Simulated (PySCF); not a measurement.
Input for PySCF:
```python
from pyscf import gto, scf, ci

mol = gto.Mole()
mol.atom = '''
    O     1.202222    0.357989    0.020415
    C    -0.023925    0.670557   -0.012722
    C    -0.969557   -0.665232   -0.009621
    H    -0.422319   -1.620473    0.019993
    H    -1.637080   -0.621627    0.859365
    H    -1.597490   -0.653758   -0.908618
'''
mol.basis = 'cc-pvdz'
mol.charge = -1
mol.spin = 0
mol.verbose = 4
mol.max_memory = 1800
mol.build()

mf = scf.RHF(mol)
mf.kernel()

myci = ci.CISD(mf, frozen=3)
myci.kernel()
print('E(CISD) = %.10f' % myci.e_tot)
```

### Question
Estimate the number of basis functions that CISD/cc-pVDZ (PySCF) returns for this input.

### Answer
57

### Question
What nuclear repulsion energy does CISD/cc-pVDZ give?

### Answer
60.4173 Eh

### Question
What SCF-reference HOMO-LUMO gap does CISD/cc-pVDZ give?

### Answer
11.25 eV. The LUMO of this anion is unbound, and cc-pVDZ has no diffuse functions, so the gap reflects the basis and would shrink with diffuse functions.

### Question
Give the SCF-reference HOMO energy at the level CISD/cc-pVDZ.

### Answer
-0.80 eV
